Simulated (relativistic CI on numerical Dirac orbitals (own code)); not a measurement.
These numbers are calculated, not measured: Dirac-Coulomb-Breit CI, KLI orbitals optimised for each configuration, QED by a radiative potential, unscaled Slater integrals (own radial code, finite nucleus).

Configuration list (outside the closed core [Kr] 4d10): 4f¹⁴5s²5p⁶, 4f¹⁴5s²5p⁵5d, 4f¹⁴5s²5p⁵5f, 4f¹⁴5s5p⁶5d, 4f¹⁴5s²5p⁵5g, 4f¹⁴5s5p⁶5f, 4f¹⁴5s²5p⁵6s, 4f¹⁴5s5p⁶5g, 4f¹⁴5s²5p⁵6p, 4f¹⁴5s²5p⁵6d, 4f¹⁴5s5p⁶6s, 4f¹³5s²5p⁶5d, 4f¹⁴5s²5p⁵6f, 4f¹⁴5s5p⁶6p, 4f¹⁴5p⁶5d5f, 4f¹⁴5p⁶5d², 4f¹⁴5p⁵5d³, 4f¹⁴5p⁵5d²5f, 4f¹⁴5p⁵5d²5g, 4f¹⁴5p⁵5d²6s, 4f¹⁴5p⁶5f², 4f¹⁴5p⁵5d5f², 4f¹⁴5p⁵5f³, 4f¹⁴5p⁵5f²5g, 4f¹⁴5p⁵5f²6s, 4f¹⁴5p⁶5g², 4f¹⁴5p⁵5d5g², 4f¹⁴5p⁵5f5g², 4f¹⁴5p⁵5g³, 4f¹⁴5p⁵5g²6s. Double excitations out of closed p, d and f shells are left out; levels of such configurations are missing from the list, as are those of other unlisted configurations, and high levels can miss mixing partners. These lack a partner that the ground configuration has and come out too high: 4f¹⁴5s²5p⁵6p, 4f¹⁴5s²5p⁵6d, 4f¹³5s²5p⁶5d, 4f¹⁴5s²5p⁵6f.

At this charge energies of transitions that change n are usually good to better than 1 %, and those within a shell (Δn = 0) to a few per cent.

Outline of the computed level scheme of Mt XLII. Lowest level of each configuration: 4f¹⁴5s²5p⁶ ¹S0 at 0.000 eV; 4f¹⁴5s²5p⁵5d ³P°0 at 151.243 eV; 4f¹⁴5s²5p⁵5f ³D1 at 390.219 eV; 4f¹⁴5s²5p⁵6s ³P°2 at 476.880 eV; 4f¹⁴5s5p⁶5d ³D1 at 489.310 eV; 4f¹⁴5s²5p⁵6p ³P1 at 530.232 eV; 4f¹⁴5s²5p⁵5g ³F°2 at 594.593 eV.

Some strong electric-dipole decays among the lowest 45 levels: 4f¹⁴5s²5p⁵5d ³D°1 → 4f¹⁴5s²5p⁶ ¹S0 (7.5e+12 s⁻¹); 4f¹⁴5s²5p⁵6s ¹P°1 → 4f¹⁴5s²5p⁶ ¹S0 (4.6e+12 s⁻¹); 4f¹⁴5s5p⁶5d ³D2 → 4f¹⁴5s²5p⁵5d ³F°3 (3.6e+12 s⁻¹); 4f¹⁴5s5p⁶5d ³D3 → 4f¹⁴5s²5p⁵5d ³F°4 (3.3e+12 s⁻¹); 4f¹⁴5s5p⁶5d ³D1 → 4f¹⁴5s²5p⁵5d ³P°1 (2.8e+12 s⁻¹); 4f¹⁴5s5p⁶5d ³D1 → 4f¹⁴5s²5p⁵5d ³D°2 (2.3e+12 s⁻¹); 4f¹⁴5s²5p⁵6p ³D2 → 4f¹⁴5s²5p⁵5d ³F°3 (2.3e+12 s⁻¹); 4f¹⁴5s²5p⁵5d ¹P°1 → 4f¹⁴5s²5p⁶ ¹S0 (2.1e+12 s⁻¹).

LS names give the leading component of a level, which can be under half, so a name can repeat, a term be missing and a line seem to break the LS rules.

Run time: the run behind this took 4.9 s on one thread of Intel Xeon 6975P-C (Granite Rapids). The host was shared with other jobs.
